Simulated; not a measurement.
Spin states of [stibine]+, started from a rough parent molecule geometry. Each multiplicity (2, 4) was relaxed separately from this start (or a copy with other small noise):

```xyz
4

Sb    -0.0101    -0.0399     0.7523
H     -0.8748    -1.0283    -0.2615
H     -0.4540     1.2861    -0.2406
H      1.3388    -0.2179    -0.2502
```

Charge 1. Energies are electronic, without zero-point terms. Only these multiplicities were tried. The multiplicity alone is fixed; the spatial state is the one that the search reached.

Give the order of the spin states from r2SCAN/def2-TZVP with def2 ECPs (unrestricted).

Doublet < quartet. The doublet lies lowest; the quartet follows 49.9 kcal/mol above it.

```csv
state,ΔE (kcal/mol),<S²>,point group,bonding,Hessian
doublet,0.0,0.75,C3v,same bonds,minimum
quartet,49.9,3.76,C2v,"lost two Sb–H; formed H–H (bonds: 1 H–H, 1 H–Sb); an H2 unit (H–H 0.77 Å) sits side-on at Sb",minimum
```

- doublet: Distances (Å): Sb1–H2 1.677, Sb1–H3 1.677, Sb1–H4 1.677; angles (°): H2–Sb1–H3 110.3, H2–Sb1–H4 110.3, H3–Sb1–H4 110.3.
- quartet: Distances (Å): Sb1–H2 and Sb1–H3 2.350, Sb1–H4 1.838, H2–H3 0.774; angles (°): H3–Sb1–H4 170.5, Sb1–H3–H2 80.5.

Spin–orbit coupling is left out, which matters for heavy atoms.
